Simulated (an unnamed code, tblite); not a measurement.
Forces on AlH2(OEt) (C₂H₇AlO) at its PBE-D4/def2-SVP geometry. Charge 0, multiplicity 1.

The xTB rows come from tblite. HSE06 is defined as in plane-wave codes, on full-range PBE exchange.

GFN1-xTB (tblite), largest force 1.24 eV/Å:

```xyz
11
positions Å, forces eV/Å
Al   -2.000    0.661   -1.007   -0.760    0.001   -0.280
H    -2.255    0.176   -2.506    0.288    0.206    0.726
H    -3.150    1.242   -0.064    0.681   -0.261   -0.347
O    -0.430    0.569   -0.390   -1.090    0.066   -0.427
C     0.849    0.424    0.139    1.142    0.399    0.255
C     1.047   -0.950    0.774    0.142   -0.552    0.280
H     1.611    0.574   -0.663   -0.201   -0.155    0.300
H     1.035    1.215    0.904   -0.027   -0.351   -0.177
H     2.070   -1.047    1.190   -0.517    0.108   -0.235
H     0.322   -1.110    1.598    0.305    0.120   -0.412
H     0.901   -1.754    0.024    0.036    0.419    0.317
```

GFN2-xTB (tblite), largest force 1.27 eV/Å:

```
Al 0.724 -0.063 0.293
H 0.013 0.232 0.640
H 0.421 -0.253 -0.472
O -1.167 0.111 -0.475
C 0.736 0.249 0.168
C 0.120 -0.574 0.280
H -0.443 -0.116 0.291
H -0.216 -0.373 -0.334
H -0.611 0.128 -0.277
H 0.381 0.139 -0.520
H 0.041 0.519 0.406
```

HSE06-D4/def2-TZVP (unnamed code), largest force 0.75 eV/Å:

```
Al 0.702 -0.034 0.272
H 0.029 0.062 0.195
H 0.145 -0.077 -0.125
O -0.505 0.003 -0.187
C 0.297 0.168 0.039
C -0.031 -0.209 0.074
H -0.423 -0.086 0.367
H -0.149 -0.392 -0.381
H -0.474 0.075 -0.205
H 0.341 0.092 -0.395
H 0.068 0.396 0.346
```

Wall-clock times with 11 atoms in the input: unnamed code, 3.2 s on 2 threads, on AMD EPYC 7R13. The hosts were shared with other jobs. The unnamed code was a development build.
